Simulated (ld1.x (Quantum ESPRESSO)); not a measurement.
# Sm: variants of one RRKJ potential

Base potential:

ld1.x (Quantum ESPRESSO) 7.5 input, shortened:

```
&input
   title='Sm', zed=62., rel=1, dft='PZ', iswitch=3,
   config='[Xe] 4f6 5d0 6s2 6p0'
 /
 &inputp
   pseudotype=2, tm=.false., lloc=0,
   nlcc=.false.
 /
4
5P  2  1   6.00   0.00  1.80  1.80  0.0
5D  3  2   0.00   0.00  3.60  3.60  0.0
4F  4  3   6.00   0.00  0.80  0.80  0.0
5S  1  0   2.00   0.00  1.50  1.50  0.0
 &test
   configts(1)='4f6 5s2 5p6 5d0 6s2 6p0'
 /
```

Occupied shells without a wave of their own: 6s. They enter only through the test configuration that unscreens the potential.

Cutoffs, loose and tight: the cutoffs (Ry, on a coarse ladder) from which the occupation-weighted sum of valence levels, in a spherical-Bessel basis at the reference potential, stays within 10 and 1 mRy of its value at 400 Ry. They do not see the model core or the augmentation charge, which bear on the density cutoff. Test errors are all-electron minus pseudo excitation energies from the reference, over the configurations 4f6 5s2 5p6 5d0 6s1 6p0; 4f6 5s2 5p6 5d0 6s0 6p0; 4f5 5s2 5p6 5d0 6s0 6p0; 4f6 5s2 5p6 5d1 6s1 6p0; 4f5 5s2 5p6 5d0 6s2 6p0; 4f6 5s2 5p5 5d0 6s2 6p0; 4f6 5s2 5p6 5d0 6s0 6p1 (two spin-polarised tests are not counted in the largest error). A dash means not determined; rows that change the core or the reference have their own tests.

Cutoffs are not given where the Bessel-basis levels miss the radial ones by over 6 mRy, ghosts where they miss by over 20 mRy; a channel whose overlap is not positive is not tested.

```tsv
change	outcome	cutoff, loose	cutoff, tight	bound ghosts	largest test error (meV)
base	generated	over 300 Ry	over 300 Ry	none	-443
all radii scaled by about 1.18 (s 1.78, p 2.12, d 4.26, f 0.94 bohr)	generated, misses its reference levels by 0.16 eV	230 Ry	over 300 Ry	none	-1063
core [Kr] 4d10 4f6, valence charge 10; reference 5s2 5p6 5d0 6s2 6p0; waves now 5p (bound): rc 2.05 bohr; 5d (bound): rc 2.15 bohr; 5s (bound): rc 2.50 bohr	generated, misses its reference levels by 1.24 eV	–	–	not determined	-5053
wave 5d (bound): rc 3.60 bohr becomes 5d (bound): rc 3.82 bohr	generated	over 300 Ry	over 300 Ry	none	-443
functional PBE	generated	over 300 Ry	over 300 Ry	none	-429
```

(1) What comes out with this change to the base: non-relativistic?

(2) What comes out with this change to the base: local potential the d channel?

Answers

(1) outcome: generated; cutoff, loose: over 300 Ry; cutoff, tight: over 300 Ry; bound ghosts: none; largest test error (meV): -552.

(2) outcome: failed: compute_chi: n is too large. Cause: the Bessel-function wave could not be built (negative determinant in compute_phi), and the routine for χ then failed on it.

Timing: 7 timed runs behind this (1 unconverged or failed) lasted 0.77 to 9.3 s of wall time each (median 6.4 s), on one thread (processor not recorded).
